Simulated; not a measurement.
Ideal-gas functions of `[OH][Y]([OH])[F]` at 400 K and 1 bar, from a frequency run at PBE0-D4/def2-TZVP.

Molar mass 141.92 g/mol, point group C2v (symmetry number 2), electronic degeneracy 1, moments of inertia 112.351, 112.983, 225.334 u Å². Harmonic wavenumbers (cm⁻¹, unscaled): 50, 138, 140, 236, 301, 436, 444, 564, 626, 628, 4002, 4003.

Use S(trans) = R[1.5 ln M + 2.5 ln T − 1.1517]; rotational temperatures θ = 24.2544 K / I; S(rot) = R[ln(√π/σ · √(T³/θAθBθC)) + 1.5]; for each mode x = 1.438777 ν̃/T, S = R[x/(eˣ − 1) − ln(1 − e⁻ˣ)] and H = RT x/(eˣ − 1); 1 cm⁻¹ = 0.0119627 kJ/mol; R = 8.31446 J/(mol·K).

Question: By hand: the entropy, in J/(mol·K).

Answer: Translation 176.8. Rotation: θ = 0.2159, 0.2147, 0.1076 K, giving 108.2. Vibration, mode by mode: 22.59, 14.22, 14.11, 9.92, 8.05, 5.38, 5.25, 3.73, 3.13, 3.11, 0.00, 0.00, in all 89.5. Electronic 0.0. Sum 374.5 J/(mol·K).

Question: By hand: H − E and G − E in kJ/mol, counted from the electronic energy.

Answer: Zero-point energy ½ × 11568 × 0.0119627 = 69.2; thermal vibration 17.6; translation, rotation and pV give 4 RT = 13.3. H − E = 100.1 kJ/mol, and G − E = 100.1 − 400 × 374.5/1000 = -49.7 kJ/mol.

Vibration gives 24 % of the entropy, 50.9 J/(mol·K) of it from the modes under 150 cm⁻¹: soft modes count most, and the harmonic formula is weakest for them. The sum counts one conformer and one mirror image; others add a mixing term.

Wall-clock times of runs on this molecule (6 atoms): PBE0-D4/def2-TZVP relaxation, 22 s; PBE0-D4/def2-TZVP vibrational analysis, 37 s. They ran on 4 threads (processor not recorded). The program was a development build.
